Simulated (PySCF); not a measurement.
Dipole moment and polarisability of `CC(=O)C1=CC=C(Cl)[SiH2]1`

Species: C₆H₇ClOSi.
Numbering: `[CH3:1][C:2](=[O:3])[C:4]1=[CH:5][CH:6]=[C:7]([Cl:8])[SiH2:9]1` (hydrogens: H10, H11, H12 on C1; H13 on C5; H14 on C6; H15, H16 on Si9)

Cartesian coordinates in Å at the GFN2-xTB level; atoms count from 1:
```xyz
16
C6H7ClOSi angstrom
C     -2.6358    0.2390    0.0326
C     -1.4942   -0.7490    0.0571
O     -1.6780   -1.9518    0.0973
C     -0.1355   -0.2317    0.0314
C      0.2691    1.0581   -0.0148
C      1.6924    1.2903   -0.0322
C      2.4483    0.1777   -0.0015
Cl     4.1537    0.2253   -0.0188
Si     1.3539   -1.3950    0.0597
H     -2.5709    0.8998    0.8943
H     -2.5833    0.8424   -0.8711
H     -3.5824   -0.2942    0.0566
H     -0.4018    1.9049   -0.0406
H      2.0839    2.2959   -0.0681
H      1.5461   -2.1114    1.3144
H      1.5269   -2.1913   -1.1487
```

Level: CAM-B3LYP/def2-SVPD (PySCF), static field, nuclei fixed, core orbitals frozen in the response. The polarisability tensor in these axes (au):

```
x   156.62   7.32  -0.87
y     7.32 115.76  -1.47
z    -0.87  -1.47  73.15
```

Q: What are the eigenvalues, a third of the trace, and Δα (Δα² = ½Σ(αi − αj)² over the three pairs)?

A: Principal values 73.10, 114.53 and 157.91 au; mean 115.18 au = 17.07 Å³ = 18.99 × 10⁻⁴⁰ C²·m²/J; Δα = 73.46 au (64 % of the mean).

Q: What is the dipole moment, and where does it point?

A: (-0.33, 3.07, -0.10) D, 3.09 D in size, pointing from the negative to the positive side. Measured along this direction, the outermost atoms are H16 and H15 at the negative end and H14 at the positive end.

Q: Refractivity n − 1 of an ideal gas of it at 273.15 K and 1 atm, from the electronic α?

A: N = p/kT = 2.6868 × 10¹⁹ cm⁻³, so n − 1 = 2π × N × 17.07 × 10⁻²⁴ cm³ = 2881 × 10⁻⁶ at long wavelengths, for an ideal gas.

Q: Find the Langevin capture rate constant for H3+ (3.023 u) meeting this molecule (157.995 u), k = 2.342 × 10⁻⁹ cm³/s × √(α in Å³ / reduced mass in u).

A: The reduced mass is 2.97 u, so k = 5.62 × 10⁻⁹ cm³/s. The formula leaves out the permanent dipole, which adds to the capture rate.

Q: Give the principal axes and the span of the nuclei along them.

A: Largest value along (0.99, 0.17, -0.01), where the nuclei span 7.71 Å; middle along (-0.17, 0.98, -0.03), 4.33 Å; least along (0.01, 0.03, 1.00), 2.46 Å. The response follows the extents in order.

Q: In TDDFT the mean static polarisability is Σ f/ω² over all singlet excitations (ω in hartree). How much of it do the 8 lowest give? Their energies (eV) and oscillator strengths: 3.71, 0.0003; 3.77, 0.2159; 4.75, 0.0000; 5.78, 0.0022; 6.16, 0.0409; 6.24, 0.0003; 6.32, 0.0005; 6.44, 0.0001.

A: They add up to 12.13 au, 10.5 % of the 115.18 au; the largest single term is 11.25 au, from the state at 3.77 eV. Terms in order: 0.01, 11.25, 0.00, 0.05, 0.80, 0.01, 0.01, 0.00 au. Higher excitations give the rest. The strengths listed sum to 0.260.

Q: What molar refraction does this α imply?

A: Lorentz–Lorenz: R = (4π/3)N_A α = 2.5225 cm³/(mol·Å³) × 17.07 Å³ = 43.1 cm³/mol, in the limit of long wavelengths.

The structure is a single GFN2-xTB conformer in the gas phase; no vibrational or solvent corrections.

Run time: the TDDFT CAM-B3LYP/def2-SVPD run behind this (16 atoms in its input) took 88 s of wall time on one thread of Intel Xeon Platinum 8259CL, with a peak memory of 1.1 GiB. The host was shared with other jobs.
